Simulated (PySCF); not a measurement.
PySCF job for B(H)3(CO) (CH3BO), SMILES B.[C-]#[O+] (of its parts, which are bonded in the computed structure), neutral, multiplicity 1, TDDFT-PBE/def2-SVPD. The structure is a stationary point at PBE-D3(BJ)/def2-TZVP. The isomer is the one that the SMILES or the coordinates give; other isomers of the formula were not compared.

```python
import numpy as np
from pyscf import gto, scf, dft, tdscf

mol = gto.M(
    atom='''
    B     0.00000000   -0.00000000   -1.32958149
    H    -1.01630734   -0.58676532   -1.64862199
    H     0.00000000    1.17353064   -1.64862198
    H     1.01630734   -0.58676532   -1.64862199
    O     0.00000000   -0.00000000    1.31816174
    C    -0.00000000    0.00000000    0.17474658
    ''',
    basis='def2-SVPD',
    charge=0,
    spin=0,
    symmetry=True,
    max_memory=1600,
    verbose=4,
)
mf = dft.RKS(mol, xc='pbe').density_fit(auxbasis='def2-universal-jkfit')
mf.grids.level = 3
mf.conv_tol = 1e-9
mf.max_cycle = 100
mf.kernel()
mf.grids = dft.Grids(mol).set(level=1).build(with_non0tab=True)  # coarser grid for the response kernel
td = tdscf.TDDFT(mf)
td.singlet = True
td.nstates = 10
td.conv_tol = 1e-4
td.positive_eig_threshold = 1e-6
td.kernel(x0=td.get_init_guess(mf, 15))
td.analyze()
tt = tdscf.TDA(mf)
tt.singlet = False
tt.nstates = 4
tt.conv_tol = 1e-4
tt.positive_eig_threshold = 1e-6
tt.kernel(x0=tt.get_init_guess(mf, 9))
tt.analyze(verbose=3)
```

Output:

```
PySCF version 2.14.0

[INPUT] verbose = 4
[INPUT] num. atoms = 6
[INPUT] num. electrons = 22
[INPUT] charge = 0
[INPUT] spin (= nelec alpha-beta = 2S) = 0
[INPUT] symmetry True subgroup None
[INPUT] Mole.unit = angstrom
[INPUT] Symbol           X                Y                Z      unit          X                Y                Z       unit  Magmom
[INPUT]  1 B      0.000000000000   0.000000000000  -1.329581490000 AA    0.000000000000   0.000000000000  -2.512544876391 Bohr   0.0
[INPUT]  2 H     -1.016307340000  -0.586765320000  -1.648621990000 AA   -1.920542530985  -1.108825754193  -3.115444044035 Bohr   0.0
[INPUT]  3 H      0.000000000000   1.173530640000  -1.648621980000 AA    0.000000000000   2.217651508386  -3.115444025138 Bohr   0.0
[INPUT]  4 H      1.016307340000  -0.586765320000  -1.648621990000 AA    1.920542530985  -1.108825754193  -3.115444044035 Bohr   0.0
[INPUT]  5 O      0.000000000000   0.000000000000   1.318161740000 AA    0.000000000000   0.000000000000   2.490964676480 Bohr   0.0
[INPUT]  6 C      0.000000000000   0.000000000000   0.174746580000 AA    0.000000000000   0.000000000000   0.330223177404 Bohr   0.0

nuclear repulsion = 56.4436016988702
point group symmetry = C3v, use subgroup Cs
symmetry origin: [ 0.00000000e+00  0.00000000e+00 -8.58966322e-10]
symmetry axis x: [-2.21737468e-09  1.00000000e+00 -4.04516744e-10]
symmetry axis y: [0.00000000e+00 4.04516744e-10 1.00000000e+00]
symmetry axis z: [ 1.00000000e+00  2.21737468e-09 -8.96965186e-19]
num. orbitals of irrep A' = 58
num. orbitals of irrep A" = 29
number of shells = 37
number of NR pGTOs = 123
number of NR cGTOs = 87
basis = def2-SVPD
ecp = {}


[settings echo left out]
init E= -139.851761860076
HOMO (A') = -0.380924911056437  LUMO (A") = -0.106509076660535  gap/eV = 7.46724
cycle= 1 E= -139.60005936037  delta_E= 0.252  |g|= 0.628  |ddm|= 3.03
HOMO (A') = -0.244870202480197  LUMO (A") = -0.0984857409698744  gap/eV = 3.98332
cycle= 2 E= -139.220258364188  delta_E= 0.38  |g|= 1.52  |ddm|= 1.64
HOMO (A") = -0.273362053785208  LUMO (A") = -0.0858021748491671  gap/eV = 5.10376
cycle= 3 E= -139.673289718022  delta_E= -0.453  |g|= 0.289  |ddm|= 1.09
HOMO (A') = -0.30700698534629  LUMO (A") = -0.0864336668074306  gap/eV = 6.00211
cycle= 4 E= -139.694622479846  delta_E= -0.0213  |g|= 0.0996  |ddm|= 0.388
HOMO (A') = -0.307246862444515  LUMO (A") = -0.100967650143147  gap/eV = 5.61314
cycle= 5 E= -139.697251509727  delta_E= -0.00263  |g|= 0.0257  |ddm|= 0.121
HOMO (A') = -0.305692642199277  LUMO (A") = -0.0966794075023766  gap/eV = 5.68754
cycle= 6 E= -139.697479864471  delta_E= -0.000228  |g|= 0.00435  |ddm|= 0.0404
HOMO (A') = -0.305249552349669  LUMO (A") = -0.0967399206988757  gap/eV = 5.67384
cycle= 7 E= -139.697486449141  delta_E= -6.58e-06  |g|= 0.000345  |ddm|= 0.0065
HOMO (A') = -0.305280532101138  LUMO (A") = -0.0967255640062825  gap/eV = 5.67507
cycle= 8 E= -139.697486501046  delta_E= -5.19e-08  |g|= 5.51e-05  |ddm|= 0.000594
HOMO (A') = -0.305281276467123  LUMO (A") = -0.0967257074414352  gap/eV = 5.67509
cycle= 9 E= -139.697486501648  delta_E= -6.02e-10  |g|= 3.04e-06  |ddm|= 6.01e-05
HOMO (A') = -0.305281049341366  LUMO (A") = -0.096726198303267  gap/eV = 5.67507
Extra cycle  E= -139.697486501633  delta_E= 1.42e-11  |g|= 8.88e-06  |ddm|= 9.47e-06
converged SCF energy = -139.697486501633
tot grids = 22960
Overwritten attributes  positive_eig_threshold  of <class 'pyscf.tdscf.rks.CasidaTDDFT'>


******** <class 'pyscf.tdscf.rks.CasidaTDDFT'> for <class 'pyscf.df.df_jk.DFSymAdaptedRKS'> ********
nstates = 10 singlet
deg_eia_thresh = 1.000e-03
wfnsym = None
conv_tol = 0.0001
eigh lindep = 1e-12
eigh level_shift = 0
eigh max_cycle = 100


Excitation energies (eV)
[5.67518599 5.96860237 5.96860467 7.76921135 7.76921681 7.81110625
 8.23415327 8.23430645 9.53719518 9.53729472]

** Singlet excitation energies and oscillator strengths **
Excited State   1:   A"      5.67519 eV    218.47 nm  f=0.0000
      10 -> 13       -0.50000
      11 -> 12        0.50000
Excited State   2:   A'      5.96860 eV    207.73 nm  f=0.0103
       9 -> 13        0.13363
      10 -> 12       -0.49002
      11 -> 13        0.49002
Excited State   3:   A"      5.96860 eV    207.73 nm  f=0.0103
       9 -> 12       -0.13363
      10 -> 13        0.49003
      11 -> 12        0.49002
Excited State   4:   A"      7.76921 eV    159.58 nm  f=0.0405
       9 -> 12        0.68379
Excited State   5:   A'      7.76922 eV    159.58 nm  f=0.0405
       9 -> 13        0.68379
Excited State   6:   A'      7.81111 eV    158.73 nm  f=0.5810
      10 -> 12        0.48953
      11 -> 13        0.48951
Excited State   7:   A'      8.23415 eV    150.57 nm  f=0.0492
      11 -> 14        0.70642
Excited State   8:   A"      8.23431 eV    150.57 nm  f=0.0492
      10 -> 14        0.70642
Excited State   9:   A'      9.53720 eV    130.00 nm  f=0.0301
      11 -> 15        0.70539
Excited State  10:   A"      9.53729 eV    130.00 nm  f=0.0301
      10 -> 15        0.70539

** Transition electric dipole moments (AU) **
state          X           Y           Z        Dip. S.      Osc.
  1         0.0000      0.0000      0.0000      0.0000      0.0000
  2        -0.0000      0.2649      0.0000      0.0702      0.0103
  3        -0.2649      0.0000      0.0000      0.0702      0.0103
  4        -0.4612      0.0000     -0.0000      0.2127      0.0405
  5        -0.0000     -0.4611      0.0001      0.2127      0.0405
  6        -0.0000     -0.0000     -1.7424      3.0358      0.5810
  7         0.0000      0.4939      0.0002      0.2439      0.0492
  8         0.4938     -0.0000     -0.0000      0.2439      0.0492
  9         0.0000      0.3587      0.0002      0.1287      0.0301
 10         0.3588     -0.0000      0.0000      0.1287      0.0301

** Transition velocity dipole moments (imaginary part, AU) **
state          X           Y           Z        Dip. S.      Osc.
  1         0.0000     -0.0000      0.0000      0.0000      0.0000
  2         0.0000      0.0554      0.0000      0.0031      0.0093
  3        -0.0554     -0.0000      0.0000      0.0031      0.0093
  4        -0.1368      0.0000     -0.0000      0.0187      0.0437
  5        -0.0000     -0.1368      0.0000      0.0187      0.0437
  6        -0.0000     -0.0000     -0.4941      0.2441      0.5670
  7         0.0000      0.1562      0.0001      0.0244      0.0537
  8         0.1562     -0.0000     -0.0000      0.0244      0.0537
  9         0.0000      0.1262      0.0001      0.0159      0.0303
 10         0.1263     -0.0000      0.0000      0.0159      0.0303

** Transition magnetic dipole moments (imaginary part, AU) **
state          X           Y           Z
  1         0.0000      0.0000     -0.3412
  2         0.0499     -0.0000      0.0000
  3         0.0000      0.0499     -0.0000
  4        -0.0000     -0.5192      0.0000
  5         0.5192     -0.0000     -0.0000
  6        -0.0000     -0.0000     -0.0000
  7        -0.8099      0.0000     -0.0000
  8         0.0000      0.8099     -0.0001
  9         0.0097      0.0000     -0.0000
 10         0.0000     -0.0096     -0.0002
Overwritten attributes  positive_eig_threshold  of <class 'pyscf.tdscf.rks.TDA'>


******** <class 'pyscf.tdscf.rks.TDA'> for <class 'pyscf.df.df_jk.DFSymAdaptedRKS'> ********
nstates = 4 triplet
deg_eia_thresh = 1.000e-03
wfnsym = None
conv_tol = 0.0001
eigh lindep = 1e-12
eigh level_shift = 0
eigh max_cycle = 100


Excitation energies (eV)
[5.15611332 5.35749019 5.35750652 5.66302831]

** Triplet excitation energies and oscillator strengths **
Excited State   1:   A'      5.15611 eV    240.46 nm  f=0.0000
Excited State   2:   A'      5.35749 eV    231.42 nm  f=0.0000
Excited State   3:   A"      5.35751 eV    231.42 nm  f=0.0000
Excited State   4:   A"      5.66303 eV    218.94 nm  f=0.0000
```

Self-consistency was reached.
